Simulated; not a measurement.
Reactions of AlClH6Si2, SMILES `[AlH2][SiH2][SiH2]Cl`.

Computed with an electronic-structure code on PBE0-D4/def2-TZVP structures; ΔE is electronic, products minus reactants. CCSD(T)/CBS adds triple-zeta CCSD(T) − MP2 to the extrapolated MP2 energy (def2 sets, frozen cores). This one scheme is used for every species. Scalar relativity is left out up to krypton. One conformer a species, not always the lowest. Close contacts that the SMILES don't draw, and that count in the energies: Cl···Al 2.53 Å in `[AlH2][SiH2][SiH2]Cl`; Al···N 2.27 Å in `BNC[CH2][AlH2]`.

```tsv
reaction	MP2/CBS(def2) (kJ/mol)	CCSD(T)/CBS(def2) (kJ/mol)
`[AlH2][SiH2][SiH2]Cl` + H₂O → `O[SiH2][SiH2]Cl` + `[AlH3]`	-41	-36
`[AlH2][SiH2][SiH2]Cl` + `[CH3][Zn][PH2]` → `[CH3][Zn][SiH2]Cl` + `[AlH2][SiH2]P`	49	46
`[AlH2][SiH2][SiH2]Cl` → `[AlH2][SiH]([SiH3])Cl`	31	29
`[AlH2][SiH2][SiH2]Cl` + `BNCC` → `BNC[CH2][AlH2]` + `[SiH3][SiH2]Cl`	24	30
`[AlH2][SiH2][SiH2]Cl` + `C=CNC` → `C=CN(C)[SiH2]Cl` + `[AlH2][SiH3]`	-49	-43
`[AlH2][SiH2][SiH2]Cl` + `C=CF` → `C=C(F)[SiH2][AlH2]` + `[SiH3]Cl`	37	39
`[AlH2][SiH2][SiH2]Cl` → `[AlH2][SiH3]` + `[SiH]Cl`	245	229
`[AlH2][SiH2][SiH2]Cl` + `C[B](F)[AlH2]` → `CB(F)[SiH2][AlH2]` + `[AlH2][SiH2]Cl`	8	6
`[AlH2][SiH2][SiH2]Cl` + `C=C=C=N` → `C=C=C=[N][AlH2]` + `[SiH3][SiH2]Cl`	-92	-78
`[AlH2][SiH2][SiH2]Cl` + CH₃NH₂ → `CN[SiH2][AlH2]` + `[SiH3]Cl`	1	5
```

Largest T1 diagnostic: 0.016, for `C=C=C=[N][AlH2]`.

Wall times of runs on species here: PBE0-D4/def2-TZVP vibrational analysis (21 runs), 0.8 s to 4.3 min each. They ran on 2 to 4 threads of various AMD EPYC, Arm Neoverse and Intel Xeon processors (where recorded), plus one NVIDIA H100 GPU for one of the runs. Some shared hosts and GPUs; development build.
